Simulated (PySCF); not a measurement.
Relativistic effects on the NMR shieldings of [RuCp(CO)2(NH3)]+, [C7H8NO2Ru]+

Bonds: Ru1-C2, Ru1-C3, Ru1-C4, Ru1-C5, Ru1-C6, Ru1-C12, Ru1-C14, Ru1-N16, C2-C3, C2-C6, C3-C4, C4-C5, C5-C6, C12-O13, C14-O15. C2 carries H7; C3 carries H8; C4 carries H9; C5 carries H10; C6 carries H11; N16 carries H17, H18, H19.

Total charge +1.

[PySCF 2.14.0: GIAO shieldings; PBE0/pcSseg-1 (x2c-TZVPall-2c with s functions decontracted on Ru), isolated molecule, Gaussian nuclear model, structure from PBE0-D3(BJ)/def2-SVP]

Equivalent atoms are averaged.

Isotropic shieldings, spin-free X2C:
```csv
atoms,σ (ppm)
Ru1,-587
O13/O15,-109.1
N16,297.4
C2/C3/C4/C5/C6,90.9
C12/C14,-35.2
H7/H8/H9/H10/H11,25.81
H17/H18/H19,29.88
```

(1) What does spin–orbit coupling add to each value?

(2) How much does spin–orbit coupling lower the total energy, and what happens to the HOMO–LUMO gap?

## Answers

(1) 
| atoms | place against the nearest atom past Zn | spin change | σ, full (ppm) |
| --- | --- | --- | --- |
| Ru1 | itself | +564 | -24 |
| O13/O15 | 2 bonds away | +1.8 | -107.4 |
| N16 | bonded | +23.1 | 320.5 |
| C2/C3/C4/C5/C6 | bonded | +1.2 | 92.1 |
| C12/C14 | bonded | +14.7 | -20.5 |
| H7/H8/H9/H10/H11 | 2 bonds away | -0.21 | 25.60 |
| H17/H18/H19 | 2 bonds away | -0.19 | 29.69 |

Spin change: spin–orbit X2C less spin-free X2C; at a heavy nucleus it also holds the spin-dependent field terms, which shield all compounds of the element alike (a few ppm at F already). Among H and C the largest spin change is at C12/C14 (bonded): shielded by 14.7 ppm, so its chemical shift falls against a spin-free estimate.

(2) With screened-nuclear spin–orbit coupling the energy falls by 9.7 eV, nearly all of it in the cores of the heavy atoms; the gap goes from 5.77 to 5.75 eV.

Of two timed runs behind this (inputs of 19 atoms), the shorter needed 3.6 min of wall time and the longer 12 min, on one thread of Arm Neoverse V1. The hosts were shared, so the times are rough.
